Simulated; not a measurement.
Th58+, configuration [Ar] 3d8 4s2 4p2 5s2 (not the ground configuration). Calculated with a radial shooting solver on a logarithmic mesh with Libxc functionals: non-relativistic Kohn-Sham, PBE, spin-polarised, spherical densities, point nucleus; open shells are filled with parallel spins first (spin-orbit coupling, left out, can overturn this in heavy ions); relativity is left out, which matters for an element this heavy.

Normalised radial functions P(r) = r R(r), r in bohr:

r,3d down,4s up,4p down
0.00092,0.0000,0.1434,0.0038
0.001188,0.0001,0.1807,0.0062
0.001535,0.0001,0.2260,0.0102
0.001967,0.0003,0.2780,0.0164
0.002541,0.0007,0.3399,0.0266
0.003283,0.0014,0.4084,0.0429
0.004207,0.0028,0.4769,0.0675
0.005434,0.0059,0.5420,0.1065
0.007019,0.0121,0.5878,0.1651
0.009067,0.0245,0.5943,0.2504
0.01162,0.0479,0.5380,0.3645
0.01501,0.0934,0.3879,0.5167
0.01939,0.1775,0.1252,0.6943
0.02484,0.3194,-0.2275,0.8608
0.03209,0.5607,-0.6277,0.9638
0.04146,0.9301,-0.9218,0.8986
0.05312,1.4188,-0.9141,0.5764
0.06862,2.0089,-0.4477,-0.0544
0.08864,2.5427,0.4148,-0.8301
0.1136,2.7957,1.2000,-1.3309
0.1467,2.5934,1.2721,-1.0950
0.1895,1.9269,0.2318,0.0500
0.2429,1.1053,-1.2827,1.4420
0.3138,0.4377,-2.1463,2.1345
0.4053,0.1094,-1.7178,1.6614
0.5194,0.0163,-0.7832,0.7647
0.6709,0.0011,-0.1831,0.1846
0.8667,0.0000,-0.0195,0.0207
1.111,0.0000,-0.0009,0.0010
1.435,0.0000,0.0000,0.0000

3d down: eigenvalue -6743.3 eV, 0 radial nodes, <r> = 0.139 bohr, 90 % of the charge inside 0.213 bohr. 4s up: eigenvalue -3759.9 eV, 3 radial nodes at r = 0.0213, 0.0791, 0.197 bohr, <r> = 0.325 bohr, 90 % of the charge inside 0.456 bohr. 4p down (empty): eigenvalue -3633.3 eV, 2 radial nodes at r = 0.0674, 0.188 bohr, <r> = 0.319 bohr, 90 % of the charge inside 0.453 bohr.

Cost: the calculation behind this took 0.18 s on one thread (processor not recorded).
